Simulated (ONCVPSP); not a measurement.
## LDA (Perdew-Wang 92) ONCV dataset for Gd, scalar-relativistic all-electron reference.

gadolinium (Gd), optimised norm-conserving Vanderbilt (ONCV), made with ONCVPSP 4.0.1 (LDA (Perdew-Wang 92), scalar-relativistic). Core [Kr] 4d10, reference 4f7 5s2 5p6 5d1.5 6s1.5. Waves: 5s+6s: rc 2.55 bohr, ncon 5, nbas 8, qcut 4.6 1/bohr, 2 projectors; 5p: rc 1.70 bohr, ncon 4, nbas 8, qcut 4.9 1/bohr, 2 projectors, debl 2.2 Ha; 5d: rc 2.15 bohr, ncon 4, nbas 8, qcut 4.4 1/bohr, 2 projectors, debl 2.4 Ha; 4f: rc 1.45 bohr, ncon 4, nbas 8, qcut 11.8 1/bohr, local. Local part: the f channel. Core correction: Teter function, fcfact 4.5, rcfact 1.25.

All-electron outer shells of the reference configuration (LDA (PZ), scalar-relativistic, ld1.x):

```json
{"shell": "4d", "level (eV)": "-146.81", "outermost node (bohr)": "0.27", "outermost maximum (bohr)": "0.56"}
{"shell": "5s", "level (eV)": "-49.09", "outermost node (bohr)": "0.65", "outermost maximum (bohr)": "1.20"}
{"shell": "5p", "level (eV)": "-26.63", "outermost node (bohr)": "0.70", "outermost maximum (bohr)": "1.35"}
{"shell": "4f", "level (eV)": "-8.13", "outermost node (bohr)": "–", "outermost maximum (bohr)": "0.56"}
{"shell": "6s", "level (eV)": "-4.04", "outermost node (bohr)": "1.61", "outermost maximum (bohr)": "3.37"}
{"shell": "5d", "level (eV)": "-2.26", "outermost node (bohr)": "0.79", "outermost maximum (bohr)": "2.00"}
```

Calculated quality:

- Cutoffs needed: 60 Ha and 67 Ha (the cutoffs (Ha) at which the residual kinetic energy of the hardest occupied pseudo-wave falls to 1 and 0.1 mHa per electron)
- Ghost test: ghosts flagged at negative energy: s at -222.4 eV, p at -94.1 eV; GHOST(+) flagged for d at 169.3 eV; a true bound ghost makes a file unfit for plane-wave use
- Configuration tests: 1 of 4 tests not solved or not reliable; not counted: 4f7 5s2 5p6 5d0 6s2 (all-electron energy unsafe for a near-neutral lanthanide with less than one 5d electron, printed error -12 meV)
- rms error of d²Exc/dni dnj: 6.50 mHa without and 3.26 mHa with the model core

Generation and tests took about 7.7 s on one core of a shared server CPU.
